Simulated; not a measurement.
Program: an electronic-structure code. Geometries: PBE0-D4/def2-TZVP. ΔE: electronic, gas phase. CCSD(T)/CBS adds triple-zeta CCSD(T) − MP2 to the extrapolated MP2 energy (def2 sets, frozen cores). This one scheme is used for every species. Functionals use def2-TZVPP. Scalar relativity is left out up to krypton. One conformer a species, not always the lowest.

`C[CH2][Zn][Cl]` + `CCO` → `CC[O][Zn][Cl]` + `CC`  (ligand exchange at a Zn–C bond)

| level | ΔE (kJ/mol) |
| --- | --- |
| CAM-B3LYP | -49.2 |
| MP2/CBS(def2) | -47.3 |

Task: What does CCSD(T)/CBS give? (Best estimate.)

Result: Computed: -48.9 kJ/mol. The listed levels differ from it by -0.3, 1.6 kJ/mol.

Largest T1 diagnostic among the species: 0.015.

At CCSD(T), def2-SVP lies −9.2 kJ/mol from the extrapolated value and def2-TZVPP +1.9 kJ/mol. Leaving LDA and LC-ωPBE aside and taking each functional with its dispersion term where it has one, the values, not all of them listed here, spread over 13.6 kJ/mol, from B97M-V to PBE-D4. LDA lies +4.3 kJ/mol from PBE without D4. From BLYP to BHLYP (50 % exact exchange), in def2-TZVPP and without D4, ΔE moves by −5.1 kJ/mol.

CCSD(T)/CBS has its own doubt, a few kJ/mol, so smaller differences from it don't rank the levels.

Wall-clock times of runs on species here (8 to 10 atoms): CCSD(T)/def2-SVP single point (2 runs), 0.5 to 2 s each on 2 threads; PBE0-D4/def2-TZVP vibrational analysis (4 runs), 20 s to 3.3 min each on 2 to 4 threads. They ran on Arm Neoverse V1 or Arm Neoverse V2 (where recorded). Some hosts were shared with other jobs. The program was a development build.
